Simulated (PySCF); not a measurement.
PySCF input file for C4H7FO, SMILES OC[C@H]1C[C@@H]1F, HF/def2-TZVP. Geometry optimised at PBE-D3(BJ)/def2-SVP. Other conformers were not sampled.

```python
import numpy as np
from pyscf import gto, scf, dft, lo
from pyscf.data import radii
from pyscf.prop.polarizability import rks as pol

mol = gto.M(
    atom='''
    O     2.41686050    0.60865395    0.20354458
    C     1.43609807   -0.13108168   -0.50299225
    C     0.13260613   -0.28742124    0.25310002
    C    -0.74254815    0.92906252    0.52702212
    C    -1.19162641   -0.12418868   -0.43772880
    F    -2.22257999   -0.94963082   -0.06956046
    H     2.56330149    0.15280616    1.05253811
    H     1.80783129   -1.14055956   -0.80998004
    H     1.25291897    0.43515634   -1.44130698
    H     0.12822832   -1.05284730    1.04973691
    H    -0.41427739    1.90560666    0.13682567
    H    -1.26634614    0.96415561    1.49431819
    H    -1.21049841    0.09490258   -1.52085087
    ''',
    basis='def2-TZVP',
    charge=0,
    spin=0,
    max_memory=1600,
    verbose=4,
)
mf = scf.RHF(mol).density_fit(auxbasis='def2-universal-jkfit')
mf.conv_tol = 1e-10
mf.max_cycle = 100
mf.kernel()
mf.analyze()

# [left out here: the lines that compute and print the populations, bond orders and multipoles]
```

Output:

```
PySCF version 2.14.0

[INPUT] verbose = 4
[INPUT] num. atoms = 13
[INPUT] num. electrons = 48
[INPUT] charge = 0
[INPUT] spin (= nelec alpha-beta = 2S) = 0
[INPUT] symmetry False subgroup None
[INPUT] Mole.unit = angstrom
[INPUT] Symbol           X                Y                Z      unit          X                Y                Z       unit  Magmom
[INPUT]  1 O      2.416860500000   0.608653950000   0.203544580000 AA    4.567204426279   1.150189270135   0.384643510340 Bohr   0.0
[INPUT]  2 C      1.436098070000  -0.131081680000  -0.502992250000 AA    2.713832040316  -0.247708475148  -0.950517595279 Bohr   0.0
[INPUT]  3 C      0.132606130000  -0.287421240000   0.253100020000 AA    0.250589268138  -0.543147425983   0.478289719922 Bohr   0.0
[INPUT]  4 C     -0.742548150000   0.929062520000   0.527022120000 AA   -1.403212637802   1.755673715398   0.995927468388 Bohr   0.0
[INPUT]  5 C     -1.191626410000  -0.124188680000  -0.437728800000 AA   -2.251847557699  -0.234682592971  -0.827187548835 Bohr   0.0
[INPUT]  6 F     -2.222579990000  -0.949630820000  -0.069560460000 AA   -4.200067471039  -1.794542169246  -0.131450218499 Bohr   0.0
[INPUT]  7 H      2.563301490000   0.152806160000   1.052538110000 AA    4.843937790790   0.288761792546   1.989008763567 Bohr   0.0
[INPUT]  8 H      1.807831290000  -1.140559560000  -0.809980040000 AA    3.416306017519  -2.155345197154  -1.530640441964 Bohr   0.0
[INPUT]  9 H      1.252918970000   0.435156340000  -1.441306980000 AA    2.367673709572   0.822326303968  -2.723675453624 Bohr   0.0
[INPUT] 10 H      0.128228320000  -1.052847300000   1.049736910000 AA    0.242316406213  -1.989593047988   1.983715262747 Bohr   0.0
[INPUT] 11 H     -0.414277390000   1.905606660000   0.136825670000 AA   -0.782870806700   3.601074688547   0.258563043110 Bohr   0.0
[INPUT] 12 H     -1.266346140000   0.964155610000   1.494318190000 AA   -2.393047383500   1.821990044363   2.823852122056 Bohr   0.0
[...]
MO #212 energy= 7.51706160421112   occ= 0
MO #213 energy= 7.51957099273861   occ= 0
MO #214 energy= 7.63394898752536   occ= 0
MO #215 energy= 7.80634244682725   occ= 0
MO #216 energy= 7.84876072809897   occ= 0
MO #217 energy= 7.88456773572698   occ= 0
MO #218 energy= 9.00517806501847   occ= 0
MO #219 energy= 9.0157043793886    occ= 0
MO #220 energy= 9.40792904031265   occ= 0
MO #221 energy= 9.47086402296221   occ= 0
MO #222 energy= 9.62929175635655   occ= 0
MO #223 energy= 23.4080383749026   occ= 0
MO #224 energy= 23.5040266459726   occ= 0
MO #225 energy= 23.5645289206803   occ= 0
MO #226 energy= 23.6224611822515   occ= 0
MO #227 energy= 45.3394526491451   occ= 0
MO #228 energy= 59.0731141064486   occ= 0
 ** Mulliken pop on meta-lowdin orthogonal AOs  **
 ** Mulliken pop  **
pop of  0 O 1s            1.99999
pop of  0 O 2s            1.64273
pop of  0 O 3s            0.00449
pop of  0 O 4s            0.00097
pop of  0 O 5s            0.00003
pop of  0 O 2px           1.70171
pop of  0 O 2py           1.73669
pop of  0 O 2pz           1.45204
pop of  0 O 3px           0.00547
pop of  0 O 3py           0.00400
pop of  0 O 3pz           0.00548
pop of  0 O 4px           0.00081
pop of  0 O 4py           0.00114
pop of  0 O 4pz           0.00090
pop of  0 O 3dxy          0.00338
pop of  0 O 3dyz          0.00418
pop of  0 O 3dz^2         0.00159
pop of  0 O 3dxz          0.00116
pop of  0 O 3dx2-y2       0.00179
pop of  0 O 4dxy          0.00020
pop of  0 O 4dyz          0.00014
pop of  0 O 4dz^2         0.00007
pop of  0 O 4dxz          0.00007
pop of  0 O 4dx2-y2       0.00010
pop of  0 O 4f-3          0.00007
pop of  0 O 4f-2          0.00019
pop of  0 O 4f-1          0.00026
pop of  0 O 4f+0          0.00018
pop of  0 O 4f+1          0.00012
pop of  0 O 4f+2          0.00012
pop of  0 O 4f+3          0.00004
pop of  1 C 1s            1.99999
pop of  1 C 2s            0.98271
pop of  1 C 3s            0.00326
pop of  1 C 4s            0.00078
pop of  1 C 5s            0.00008
pop of  1 C 2px           0.88751
pop of  1 C 2py           1.01802
pop of  1 C 2pz           0.98441
pop of  1 C 3px           0.00556
pop of  1 C 3py           0.00468
pop of  1 C 3pz           0.00317
pop of  1 C 4px           0.00022
pop of  1 C 4py           0.00059
pop of  1 C 4pz           0.00062
pop of  1 C 3dxy          0.00203
pop of  1 C 3dyz          0.00307
pop of  1 C 3dz^2         0.00233
pop of  1 C 3dxz          0.00360
pop of  1 C 3dx2-y2       0.00412
pop of  1 C 4dxy          0.00051
pop of  1 C 4dyz          0.00024
pop of  1 C 4dz^2         0.00038
pop of  1 C 4dxz          0.00017
pop of  1 C 4dx2-y2       0.00015
pop of  1 C 4f-3          0.00020
pop of  1 C 4f-2          0.00054
pop of  1 C 4f-1          0.00041
pop of  1 C 4f+0          0.00017
pop of  1 C 4f+1          0.00014
pop of  1 C 4f+2          0.00074
pop of  1 C 4f+3          0.00040
pop of  2 C 1s            1.99999
pop of  2 C 2s            0.97877
pop of  2 C 3s            0.00270
pop of  2 C 4s            0.00098
pop of  2 C 5s            0.00010
pop of  2 C 2px           0.96071
pop of  2 C 2py           1.06238
pop of  2 C 2pz           1.08686
pop of  2 C 3px           0.00366
pop of  2 C 3py           0.00277
pop of  2 C 3pz           0.00277
pop of  2 C 4px           0.00040
pop of  2 C 4py           0.00051
pop of  2 C 4pz           0.00042
pop of  2 C 3dxy          0.00224
pop of  2 C 3dyz          0.00212
pop of  2 C 3dz^2         0.00114
pop of  2 C 3dxz          0.00295
pop of  2 C 3dx2-y2       0.00168
pop of  2 C 4dxy          0.00034
pop of  2 C 4dyz          0.00038
pop of  2 C 4dz^2         0.00027
pop of  2 C 4dxz          0.00040
pop of  2 C 4dx2-y2       0.00061
pop of  2 C 4f-3          0.00047
pop of  2 C 4f-2          0.00011
pop of  2 C 4f-1          0.00040
pop of  2 C 4f+0          0.00019
pop of  2 C 4f+1          0.00027
pop of  2 C 4f+2          0.00112
pop of  2 C 4f+3          0.00028
pop of  3 C 1s            1.99999
pop of  3 C 2s            0.99967
pop of  3 C 3s            0.00258
pop of  3 C 4s            0.00147
pop of  3 C 5s            0.00011
pop of  3 C 2px           1.11529
pop of  3 C 2py           0.99549
pop of  3 C 2pz           1.08222
pop of  3 C 3px           0.00270
pop of  3 C 3py           0.00433
pop of  3 C 3pz           0.00315
pop of  3 C 4px           0.00051
pop of  3 C 4py           0.00052
pop of  3 C 4pz           0.00052
pop of  3 C 3dxy          0.00235
pop of  3 C 3dyz          0.00379
pop of  3 C 3dz^2         0.00124
pop of  3 C 3dxz          0.00222
pop of  3 C 3dx2-y2       0.00140
pop of  3 C 4dxy          0.00043
pop of  3 C 4dyz          0.00026
pop of  3 C 4dz^2         0.00045
pop of  3 C 4dxz          0.00024
pop of  3 C 4dx2-y2       0.00033
pop of  3 C 4f-3          0.00030
pop of  3 C 4f-2          0.00020
pop of  3 C 4f-1          0.00011
pop of  3 C 4f+0          0.00047
pop of  3 C 4f+1          0.00064
pop of  3 C 4f+2          0.00057
pop of  3 C 4f+3          0.00028
pop of  4 C 1s            1.99999
pop of  4 C 2s            0.93194
pop of  4 C 3s            0.00479
pop of  4 C 4s            0.00070
pop of  4 C 5s            0.00015
pop of  4 C 2px           0.81342
pop of  4 C 2py           0.94557
pop of  4 C 2pz           1.02323
pop of  4 C 3px           0.00621
pop of  4 C 3py           0.00446
pop of  4 C 3pz           0.00490
pop of  4 C 4px           0.00028
pop of  4 C 4py           0.00021
pop of  4 C 4pz           0.00079
pop of  4 C 3dxy          0.00257
pop of  4 C 3dyz          0.00373
pop of  4 C 3dz^2         0.00261
pop of  4 C 3dxz          0.00424
pop of  4 C 3dx2-y2       0.00430
pop of  4 C 4dxy          0.00045
pop of  4 C 4dyz          0.00027
pop of  4 C 4dz^2         0.00060
pop of  4 C 4dxz          0.00027
pop of  4 C 4dx2-y2       0.00013
pop of  4 C 4f-3          0.00051
pop of  4 C 4f-2          0.00045
pop of  4 C 4f-1          0.00039
pop of  4 C 4f+0          0.00100
pop of  4 C 4f+1          0.00025
pop of  4 C 4f+2          0.00010
pop of  4 C 4f+3          0.00041
pop of  5 F 1s            1.99999
pop of  5 F 2s            1.83994
pop of  5 F 3s            0.00349
pop of  5 F 4s            0.00077
pop of  5 F 5s            0.00002
pop of  5 F 2px           1.73366
pop of  5 F 2py           1.81833
pop of  5 F 2pz           1.93955
pop of  5 F 3px           0.00180
pop of  5 F 3py           0.00223
pop of  5 F 3pz           0.00382
pop of  5 F 4px           0.00101
pop of  5 F 4py           0.00100
pop of  5 F 4pz           0.00090
pop of  5 F 3dxy          0.00306
pop of  5 F 3dyz          0.00069
pop of  5 F 3dz^2         0.00092
pop of  5 F 3dxz          0.00106
pop of  5 F 3dx2-y2       0.00111
pop of  5 F 4dxy          0.00029
pop of  5 F 4dyz          0.00008
pop of  5 F 4dz^2         0.00009
pop of  5 F 4dxz          0.00012
pop of  5 F 4dx2-y2       0.00010
pop of  5 F 4f-3          0.00010
pop of  5 F 4f-2          0.00006
pop of  5 F 4f-1          0.00002
pop of  5 F 4f+0          0.00003
pop of  5 F 4f+1          0.00003
pop of  5 F 4f+2          0.00001
pop of  5 F 4f+3          0.00006
pop of  6 H 1s            0.64826
pop of  6 H 2s            0.00829
pop of  6 H 3s            0.00507
pop of  6 H 2px           0.00139
pop of  6 H 2py           0.00117
pop of  6 H 2pz           0.00130
pop of  7 H 1s            0.91485
pop of  7 H 2s            0.00496
pop of  7 H 3s            0.00193
pop of  7 H 2px           0.00041
pop of  7 H 2py           0.00124
pop of  7 H 2pz           0.00022
pop of  8 H 1s            0.90020
pop of  8 H 2s            0.00501
pop of  8 H 3s            0.00194
pop of  8 H 2px           0.00010
pop of  8 H 2py           0.00046
pop of  8 H 2pz           0.00116
pop of  9 H 1s            0.89097
pop of  9 H 2s            0.00495
pop of  9 H 3s            0.00194
pop of  9 H 2px           0.00018
pop of  9 H 2py           0.00069
pop of  9 H 2pz           0.00065
pop of  10 H 1s           0.87820
pop of  10 H 2s           0.00515
pop of  10 H 3s           0.00194
pop of  10 H 2px          0.00016
pop of  10 H 2py          0.00112
pop of  10 H 2pz          0.00020
pop of  11 H 1s           0.87388
pop of  11 H 2s           0.00535
pop of  11 H 3s           0.00199
pop of  11 H 2px          0.00033
pop of  11 H 2py          0.00017
pop of  11 H 2pz          0.00097
pop of  12 H 1s           0.88690
pop of  12 H 2s           0.00601
pop of  12 H 3s           0.00228
pop of  12 H 2px          0.00029
pop of  12 H 2py          0.00024
pop of  12 H 2pz          0.00154
 [note: PySCF takes these on meta-Lowdin orbitals]
 ** Mulliken atomic charges  **
charge of    0O =     -0.57010
charge of    1C =      0.08920
charge of    2C =     -0.11798
charge of    3C =     -0.22382
charge of    4C =      0.24108
charge of    5F =     -0.35432
charge of    6H =      0.33452
charge of    7H =      0.07639
charge of    8H =      0.09112
charge of    9H =      0.10061
charge of   10H =      0.11323
charge of   11H =      0.11731
charge of   12H =      0.10274
Dipole moment(X, Y, Z, Debye):  0.68634, -0.27307,  0.33979
Mulliken charges [-0.5332  0.0552 -0.1015 -0.2347  0.1411 -0.2975  0.3244  0.091   0.0798
  0.1166  0.1258  0.128   0.1051] spin [0. 0. 0. 0. 0. 0. 0. 0. 0. 0. 0. 0. 0.]
lowdin charges [-0.0772 -0.2986 -0.216  -0.1868 -0.2543  0.067   0.1816  0.1156  0.1252
  0.145   0.1337  0.1349  0.1298] spin [0. 0. 0. 0. 0. 0. 0. 0. 0. 0. 0. 0. 0.]
meta_lowdin charges [-0.5701  0.0892 -0.118  -0.2238  0.2411 -0.3543  0.3345  0.0764  0.0911
  0.1006  0.1132  0.1173  0.1027] spin [0. 0. 0. 0. 0. 0. 0. 0. 0. 0. 0. 0. 0.]
IAO charges [-0.5903  0.0373 -0.1558 -0.2785  0.2229 -0.3602  0.3535  0.1031  0.1197
  0.1301  0.1416  0.1463  0.1304] spin [0. 0. 0. 0. 0. 0. 0. 0. 0. 0. 0. 0. 0.]
bond order O1-C2: Mayer 0.936, Wiberg (Lowdin) 1.559
bond order O1-C3: Mayer 0.015, Wiberg (Lowdin) 0.109
bond order C2-C3: Mayer 0.988, Wiberg (Lowdin) 1.209
bond order C2-C4: Mayer 0.016, Wiberg (Lowdin) 0.123
bond order C3-C4: Mayer 0.938, Wiberg (Lowdin) 1.195
bond order C2-C5: Mayer 0.021, Wiberg (Lowdin) 0.129
bond order C3-C5: Mayer 0.977, Wiberg (Lowdin) 1.193
bond order C4-C5: Mayer 0.993, Wiberg (Lowdin) 1.254
bond order C5-F6: Mayer 0.915, Wiberg (Lowdin) 1.607
bond order O1-H7: Mayer 0.890, Wiberg (Lowdin) 1.014
bond order C2-H8: Mayer 0.992, Wiberg (Lowdin) 0.883
bond order C2-H9: Mayer 0.970, Wiberg (Lowdin) 0.872
bond order C3-H10: Mayer 0.952, Wiberg (Lowdin) 0.819
bond order C4-H11: Mayer 0.958, Wiberg (Lowdin) 0.874
bond order C4-H12: Mayer 0.967, Wiberg (Lowdin) 0.872
bond order C5-H13: Mayer 0.998, Wiberg (Lowdin) 0.861
dipole / D [ 0.6863 -0.2731  0.3398] traceless quadrupole (Buckingham) / D A [[-9.3844 -9.8501  3.7216]
 [-9.8501  0.3868 -1.3921]
 [ 3.7216 -1.3921  8.9977]]
ESP charges [-0.6361  0.169  -0.2052 -0.4105  0.1482 -0.2415  0.4151  0.0137  0.1081
  0.1626  0.1857  0.1898  0.1011]
Isotropic polarizability 48.5320857054
Polarizability anisotropy 6.12876812002
 [note: both in bohr^3; PySCF takes this anisotropy from the diagonal elements in the input frame only, so it is below the rotation-invariant anisotropy, which includes the off-diagonal elements]
```

Self-consistency was reached.

Cost: very roughly 30 core-seconds.
